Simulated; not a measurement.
Which is lower?

Two relaxed structures of CH$_{2}$ClFSi, singlet (PBE0-D4/def2-TZVP; forces vanish, vibrations not checked).

A:

```csv
atom,x (Å),y (Å),z (Å)
F1,-1.6604,1.4044,-0.0569
Si2,-0.3171,0.6337,-0.4023
C3,0.2295,-0.6775,0.5254
Cl4,1.6966,-1.4982,0.1252
H5,0.3338,1.2094,-1.5848
H6,-0.2824,-1.0718,1.3934
```

B:

F1  (-2.477, 0.913, -0.987)
Si2  (-1.257, 1.069, 0.005)
C3  (0.086, 0.066, 0.042)
Cl4  (-1.610, 2.658, 1.185)
H5  (0.187, -0.770, -0.639)
H6  (0.880, 0.244, 0.755)
(Å)

Program: an electronic-structure code. Basis: def2-TZVPP. Cores are frozen in the correlated methods. B3LYP uses VWN-RPA correlation.

**Question.** Which structure is lower at CCSD(T), and by how much? (Judge from chemistry; the value comes from the calculation.)

**Answer.** The calculation gives: B, by 168.9 kJ/mol (electronic energy, against the other). By their contacts, A is CH₂ClFSi ([F][SiH][CH][Cl]) and B is CH₂ClFSi ([CH2][Si]([F])[Cl]).

All methods give the same order:

```tsv
method	E(B) − E(A) (kJ/mol)
PBE-D4	-160.6
r2SCAN-D4	-173.1
PBE0-D4	-167.7
B3LYP-D4	-165.4
wB97M-V	-172.6
HF	-177.8
MP2	-174.1
CCSD	-171.0
CCSD(T)	-168.9
```

No T1 diagnostic of these runs exceeds 0.014. The restricted Hartree–Fock reference is unstable towards an unrestricted one at one or more of these structures.

Labels in which every atom is bracketed show which atoms are joined, not bond orders.

For scale, one of the runs: CCSD(T)/def2-TZVPP, 174 basis functions, launched by `dft run in.yaml --threads 2 --pin off --events-out ev --progress --plain --max-ram 4352MiB`. Time: 29 s of wall clock on 2 CPU threads of an Arm Neoverse V2; the host was shared. Peak host memory: 1.5 GiB.
